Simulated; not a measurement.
C8H14S3Zr⁺, that is ZrCp(SMe)3 with one electron fewer, relaxed as a doublet with UKS PBE-D4/def2-SVP, starting from the PBE-D4/def2-SVP geometry of the neutral singlet. Force threshold 0.03 eV/Å.

In the def2 sets Zr takes a core potential; there is no spin–orbit coupling. The relaxation made no stability test and no search for a lower SCF solution. No other spin state of charge 1 was run.

Start:

```xyz
26

Zr    0.0478   -0.2936    0.5820
C    -0.2294   -0.0214   -1.9164
C     0.9799    0.6406   -1.5531
C     0.6379    1.7639   -0.7365
C    -0.7792    1.7917   -0.5928
C    -1.3150    0.6830   -1.3147
H    -0.3095   -0.9239   -2.5355
H     1.9924    0.3525   -1.8593
H     1.3511    2.4715   -0.2937
H    -1.3607    2.5272   -0.0240
H    -2.3778    0.4239   -1.3951
S     2.2796   -1.0430    1.2473
C     3.1028   -1.8007   -0.2125
H     3.8110   -2.5662    0.1620
H     3.6763   -1.0349   -0.7731
H     2.3744   -2.2946   -0.8851
S    -1.0848   -2.4580    0.4280
C    -2.6411   -2.3948   -0.5432
H    -3.3489   -1.6600   -0.1146
H    -3.1048   -3.3990   -0.5019
H    -2.4387   -2.1436   -1.6030
S    -0.7566    0.6689    2.6824
C    -0.2102    2.4098    2.8926
H     0.6292    2.4324    3.6143
H    -1.0518    3.0008    3.3030
H     0.1260    2.8676    1.9429
```

(1) Estimate the energy that the relaxation releases and the steps that it takes.

(2) Does the start keep its bonding?

(3) Predict the relaxed structure.

Results:

(1) 0.49 eV, in 27 steps; 80 s on 2 threads of AMD EPYC 7R13 on a shared host and a share (18 GiB) of an NVIDIA H100 80GB HBM3. The force fell under the threshold at step 20, but the optimiser went on. No frequencies were taken in this run, so the end may be a saddle point.

(2) By distances, no bond broke or formed. The bond that changes most is Zr1–S17, from 2.45 to 2.39 Å (atoms count from 1).

(3) 
```xyz
26

Zr    0.0871   -0.1955    0.0596
C    -0.7809    0.4785   -2.1719
C     0.4418    1.1933   -1.9672
C     0.2469    2.0939   -0.8765
C    -1.0904    1.9311   -0.4004
C    -1.7269    0.9354   -1.2075
H    -0.9583   -0.2789   -2.9468
H     1.3585    1.0889   -2.5625
H     0.9953    2.7956   -0.4841
H    -1.5624    2.4959    0.4140
H    -2.7640    0.5899   -1.1038
S     2.5801   -0.3385    0.1706
C     2.8736   -1.9758    0.9326
H     3.4426   -1.8198    1.8699
H     3.5019   -2.5535    0.2246
H     1.9422   -2.5385    1.1382
S    -0.9750   -2.3297   -0.0776
C    -2.3833   -2.7782   -1.1472
H    -3.3211   -2.6218   -0.5794
H    -2.2847   -3.8509   -1.4016
H    -2.3840   -2.1702   -2.0715
S     0.2235    0.3633    2.4893
C     0.5876    2.1097    2.8572
H     1.1120    2.1491    3.8302
H    -0.3738    2.6561    2.9425
H     1.2115    2.5704    2.0692
```
Bond lengths: 5 × C–C 1.43 Å; 5 × C–Zr 2.47 to 2.49 Å; 3 × C–S 1.82 to 1.83 Å; 3 × S–Zr 2.39 to 2.50 Å; 14 × C–H 1.10 to 1.11 Å.
